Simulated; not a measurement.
Reactions of `[SeH][SiH2]Br`.

Program: an electronic-structure code. Geometries: PBE0-D4/def2-TZVP. ΔE: electronic, gas phase. CCSD(T)/CBS is the MP2 limit (def2-TZVPP, def2-QZVPP) plus CCSD(T) − MP2 in def2-TZVPP, frozen cores. This one scheme is used for every species, atoms too. Functionals use def2-TZVPP. B3LYP here is the variant with VWN-RPA as its local correlation; programs differ in this. No spin–orbit coupling; open shells (•) take unrestricted orbitals. Spin–orbit coupling would lower the free atoms: clearly for Br. For Br, Ge, Se outer-core shells are correlated without core-valence functions, so the limit isn't a true one: a few kJ/mol of doubt a bond, and 10 to 20 or more in all where bonds break to atoms. Scalar relativity is left out up to krypton. One conformer a species, not always the lowest.

| reaction | B3LYP-D4 (kJ/mol) | PBE0-D4 (kJ/mol) |
| --- | --- | --- |
| `[SeH][SiH2]Br` + `C1[SiH2]S1` → `[SeH][SiH]1CS1` + `[SiH3]Br` | -5 | -4 |
| `[SeH][SiH2]Br` + `O[SiH2][SiH3]` → `O[SiH]([SiH3])[SeH]` + `[SiH3]Br` | -13 | -13 |
| `[SeH][SiH2]Br` + H₂Se → `[SeH][SiH2][SeH]` + HBr | 28 | 26 |
| `[SeH][SiH2]Br` + `N[SiH3]` → `[SiH3]N[SiH2]Br` + H₂Se | -11 | -3 |
| `[SeH][SiH2]Br` + HCl → `Cl[SiH2]Br` + H₂Se | -33 | -28 |
| `[SeH][SiH2]Br` + `CC=S` → `CC(=S)[SeH]` + `[SiH3]Br` | 72 | 77 |
| `[SeH][SiH2]Br` → Br• + `[SiH2][SeH]`• | 382 | 394 |
| `[SeH][SiH2]Br` + H₂O → `O[SiH2][SeH]` + HBr | -3 | 6 |
| `[SeH][SiH2]Br` + `O[SiH3]` → `[SiH3]O[SiH2]Br` + H₂Se | -60 | -45 |
| `[SeH][SiH2]Br` + `[Cl][GeH3]` → `[Cl][GeH2][SiH2]Br` + H₂Se | 45 | 45 |

**Question.** Give the CCSD(T)/CBS values in the same order. (Estimate.)

**Answer.** The calculation gave: -4, -13, 28, -9, -30, 79, 413, 4, -55, 50 kJ/mol.

Largest T1 diagnostic: 0.016, for `CC=S`.

Wall-clock times of runs on species here (2 to 10 atoms): PBE0-D4/def2-TZVPP single point (22 runs), 0.2 to 4.5 s each on 2 to 4 threads; PBE0-D4/def2-TZVP vibrational analysis (19 runs), 0.8 s to 2.1 min each on 2 to 4 threads, plus one NVIDIA H100 GPU for one of the runs. They ran on various AMD EPYC, Arm Neoverse and Intel Xeon processors (where recorded). Some hosts and some GPUs were shared with other jobs. The program was a development build.
